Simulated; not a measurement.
Species: Pu. Configuration: [Rn] 5f6 7s2 (the NIST ground configuration). Method: scalar-relativistic Kohn-Sham, PBEsol, spin-polarised, spherical densities, finite nucleus; open shells are filled with parallel spins first (spin-orbit coupling, left out, can overturn this in heavy ions); Fermi nuclear charge, rms radius 5.8948 fm; computed with a radial shooting solver on a logarithmic mesh with Libxc functionals.

Normalised radial functions P(r) = r R(r), r in bohr:

r	6s down	6p down	7s down
0.000626	0.0523	0.0011	0.0151
0.0007346	0.0581	0.0014	0.0167
0.000862	0.0644	0.0018	0.0185
0.00102	0.0714	0.0023	0.0206
0.001197	0.0786	0.0030	0.0226
0.001404	0.0862	0.0039	0.0248
0.001648	0.0940	0.0050	0.0271
0.001934	0.1019	0.0064	0.0293
0.002269	0.1097	0.0082	0.0316
0.002685	0.1174	0.0107	0.0338
0.00315	0.1239	0.0137	0.0357
0.003697	0.1292	0.0175	0.0372
0.004339	0.1324	0.0223	0.0381
0.005091	0.1330	0.0283	0.0383
0.005975	0.1299	0.0356	0.0374
0.007068	0.1216	0.0451	0.0350
0.008294	0.1080	0.0561	0.0311
0.009733	0.0877	0.0690	0.0253
0.01142	0.0602	0.0837	0.0173
0.0134	0.0252	0.1001	0.0072
0.01573	-0.0165	0.1173	-0.0048
0.01846	-0.0630	0.1342	-0.0182
0.02184	-0.1130	0.1493	-0.0326
0.02562	-0.1562	0.1584	-0.0450
0.03007	-0.1875	0.1587	-0.0540
0.03529	-0.1985	0.1463	-0.0572
0.04141	-0.1811	0.1177	-0.0521
0.0486	-0.1298	0.0706	-0.0373
0.05749	-0.0403	0.0026	-0.0115
0.06746	0.0684	-0.0736	0.0198
0.07917	0.1783	-0.1484	0.0514
0.0929	0.2585	-0.2035	0.0745
0.109	0.2758	-0.2186	0.0793
0.1279	0.2074	-0.1773	0.0594
0.1513	0.0462	-0.0702	0.0127
0.1776	-0.1525	0.0732	-0.0445
0.2084	-0.3234	0.2150	-0.0934
0.2446	-0.3868	0.3008	-0.1109
0.287	-0.2912	0.2837	-0.0821
0.3368	-0.0478	0.1492	-0.0107
0.3984	0.2741	-0.0820	0.0820
0.4676	0.5077	-0.3077	0.1467
0.5487	0.5492	-0.4441	0.1528
0.6439	0.3514	-0.4216	0.0875
0.7556	-0.0327	-0.2270	-0.0298
0.8867	-0.4733	0.0875	-0.1547
1.041	-0.8268	0.4291	-0.2371
1.231	-1.0037	0.7155	-0.2404
1.445	-0.9738	0.8587	-0.1573
1.695	-0.8033	0.8629	-0.0094
1.989	-0.5726	0.7554	0.1679
2.334	-0.3540	0.5859	0.3357
2.74	-0.1891	0.4052	0.4638
3.241	-0.0829	0.2435	0.5378
3.803	-0.0318	0.1329	0.5469
4.463	-0.0101	0.0636	0.5005
5.237	-0.0025	0.0261	0.4112
6.146	-0.0005	0.0089	0.3015
7.212	-0.0001	0.0025	0.1972
8.532	0.0000	0.0005	0.1113
10.01	0.0000	0.0001	0.0563
11.75	0.0000	0.0000	0.0243
13.79	0.0000	0.0000	0.0088

6s down: eigenvalue -46.824 eV, 5 radial nodes at r = 0.0148, 0.0612, 0.157, 0.346, 0.747 bohr, <r> = 1.43 bohr, 90 % of the charge inside 2.03 bohr. 6p down: eigenvalue -20.816 eV, 4 radial nodes at r = 0.0578, 0.164, 0.377, 0.851 bohr, <r> = 1.80 bohr, 90 % of the charge inside 2.63 bohr. 7s down: eigenvalue -3.599 eV, 6 radial nodes at r = 0.0148, 0.0611, 0.157, 0.344, 0.728, 1.71 bohr, <r> = 4.24 bohr, 90 % of the charge inside 6.26 bohr.

Run time: the calculation behind this needed 0.33 s of wall time on one thread (processor not recorded).
